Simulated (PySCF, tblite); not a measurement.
Species: C₆H₆FNO₂.
Bonds: C1–O2, O2–C3, C3–C4 (aromatic), C4–C5 (aromatic), C5–F6, C5–C7 (aromatic), C7–C8 (aromatic), C8–N9 (aromatic), N9–O10, C3–N9 (aromatic). Hydrogens: H11, H12, H13 on C1; H14 on C4; H15 on C7; H16 on C8.

Computed geometry: GFN2-xTB, gas phase.

(1) What internal coordinates does the optimisation give?

## Answers

(1) 
| bond | length (bohr) |
| --- | --- |
| C1–O2 | 2.690 |
| O2–C3 | 2.526 |
| C3–C4 | 2.626 |
| C4–C5 | 2.610 |
| C5–F6 | 2.535 |
| C5–C7 | 2.617 |
| C7–C8 | 2.595 |
| C8–N9 | 2.559 |
| N9–O10 | 2.395 |
| C3–N9 | 2.590 |
| C1–H11, C1–H12, C1–H13 | 2.058 |
| C4–H14 | 2.035 |
| C7–H15 | 2.034 |
| C8–H16 | 2.039 |

Bonds in one row agree within 0.02 bohr and their mean is given. A selection of angles:
| angle | degrees |
| --- | --- |
| C1–O2–C3 | 124.0 |
| O2–C3–C4 | 115.6 |
| O2–C3–N9 | 124.5 |
| C4–C3–N9 | 119.8 |
| C3–C4–C5 | 120.3 |
| C4–C5–F6 | 119.6 |
| C4–C5–C7 | 120.0 |
| F6–C5–C7 | 120.4 |
| C5–C7–C8 | 117.6 |
| C7–C8–N9 | 123.6 |
| C8–N9–O10 | 119.1 |
| C3–N9–C8 | 118.7 |
| C3–N9–O10 | 122.3 |

Torsions: C1–O2–C3–C4 180° (antiperiplanar).

Of the pairs four or more bonds apart, C1···O10 is among the closest relative to their van der Waals radii: 2.66 Å, 82 % of the sum of Bondi's values. The 10 heavy atoms lie in one plane (0.000 Å rms). N9 (N-oxide nitrogen) is planar (angles 122.3°, 119.1° and 118.7°, sum 360.0°, 0.00 Å off the plane of its three neighbours). The 6-membered ring C3–C4–C5–C7–C8–N9 has internal angles of 117.6° to 123.6°; it is planar, 0.00 Å rms from its mean plane, widest ring torsion 0°. The C–O distances run from 1.337 Å (O2–C3, drawn single) to 1.423 Å (C1–O2, drawn single), a spread of 0.086 Å.

Point group: Cs (tolerance 0.08 Å). GFN2-xTB frequencies show an imaginary mode (34i cm⁻¹), so the point is no minimum at that level.

Run time: one of the runs behind this, the PBE0/pcSseg-1 NMR shielding run (16 atoms in its input), took 45 s (wall time) on one thread (processor not recorded).
